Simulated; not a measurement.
Starting geometry of a relaxation: Ti(OH)4 (intended: bonds 4 H–O, 4 O–Ti), torsions set: O2-Ti1-O4-H5 = 180 deg, O2-Ti1-O6-H7 = -60 deg.

```xyz
9

Ti    -0.0240    -0.1012    -0.1578
O      1.3185    -0.3850    -1.2002
H      2.2489    -0.1893    -1.3233
O      0.4600     0.0400     1.4941
H     -0.0731     0.1973     2.2792
O     -0.7716     1.4126    -0.5844
H     -0.3184     2.2614    -0.5618
O     -1.2195    -1.3549    -0.3225
H     -1.6206    -1.8809     0.3764
```
Charge 0, spin multiplicity 3.

Level of theory: PBE0/def2-TZVP, unrestricted.

After 19 energy evaluations the energy has fallen by 66.0 kcal/mol and the intended bonds are there. The end point (C1): minimum. The set torsions now read 175, -37°.

Final geometry:
Bond lengths (Å): Ti1–O2 1.799, Ti1–O4 2.017, Ti1–O6 2.020, Ti1–O8 1.807, O2–H3 0.952, O4–H5 0.964, O6–H7 0.964, O8–H9 0.953; angles (°): O2–Ti1–O4 115.4, O2–Ti1–O6 113.1, O2–Ti1–O8 123.9, O4–Ti1–O6 63.8, O4–Ti1–O8 111.4, O6–Ti1–O8 114.2, Ti1–O2–H3 166.5, Ti1–O4–H5 116.2, Ti1–O6–H7 116.8, Ti1–O8–H9 154.9.

At the end point <S²> = 2.01. The multiplicity was held at 3, and other spin states were not computed. This triplet is an excited state: Ti(OH)4 is a d⁰ Ti(IV) compound with a closed-shell singlet ground state. The two long Ti–O bonds and the narrow O4–Ti1–O6 angle belong to the triplet, not to the near-tetrahedral ground state. Bonds are judged by distance (1.2 times the sum of covalent radii, 1.32 for bridging hydrogen, 1.5 where pieces are held stiffly; atoms across a flat four-ring of two O, N, S or halogen bridges, and doubly bridged s-block atoms, are not joined).
